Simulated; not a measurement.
`O[Si]1(F)CS1` + H–F → `F[Si]1(F)CS1` + H₂O  (ligand exchange at the Si–O bond)

Gas-phase electronic energies from the program, PBE0-D4/def2-TZVP geometries. CBS: MP2 limit from def2 TZ/QZ plus the TZ coupled-cluster correction, frozen cores. This one scheme is used for every species. Functionals use def2-TZVPP. One conformer a species, not always the lowest.

Problem. Is it downhill or uphill in electronic energy at CCSD(T)/CBS, and by how much? (Estimate.)

Solution. The program gave: Downhill: ΔE = -7.0 kcal/mol.

Problem. What do these levels give: revPBE-D4, B97M-V, BHLYP-D4, CAM-B3LYP-D4, BLYP, r2SCANh, RPA@PBE/def2-TZVPP, CCSD(T)/def2-SVP, HF/def2-TZVPP, MP2/def2-QZVPP, SCS-MP2/def2-QZVPP, HF/CBS(def2)? (Best estimate.)

Solution. The calculation gave: revPBE-D4 -6.5, B97M-V -8.2, BHLYP-D4 -7.3, CAM-B3LYP-D4 -7.5, BLYP -8.6, r2SCANh -7.3, RPA@PBE/def2-TZVPP -7.2, CCSD(T)/def2-SVP -7.1, HF/def2-TZVPP -8.2, MP2/def2-QZVPP -6.4, SCS-MP2/def2-QZVPP -7.1, HF/CBS(def2) -8.5 kcal/mol.

Largest T1 diagnostic among the species: 0.012.

Leaving LDA and LC-ωPBE aside and taking each functional with its dispersion term where it has one, the values, not all of them listed here, spread over 1.8 kcal/mol, from B97M-V to PBE-QIDH. LDA lies +1.3 kcal/mol from PBE without D4. The D4 term adds +0.7 kcal/mol with B3LYP and +0.4 kcal/mol with PBE0; it sums over pairs of atoms, weighted by their polarisabilities, and B3LYP, whose exchange is more repulsive, gets the larger term.

B3LYP here is the variant with VWN-RPA as its local correlation; programs differ in this.

Wall times of runs on species here (2 to 8 atoms): revPBE-D4/def2-TZVPP single point (4 runs), 0.15 to 2.7 s each; CCSD(T)/def2-SVP single point (4 runs), 0.15 to 4.5 s each; B97M-V/def2-TZVPP single point (4 runs), 0.45 to 13 s each; PBE0-D4/def2-TZVP vibrational analysis (4 runs), 0.8 s to 2.7 min each. They ran on 2 threads of Arm Neoverse V2 or Intel Xeon Platinum 8559C (where recorded). Some hosts were shared, and the program was a development build.
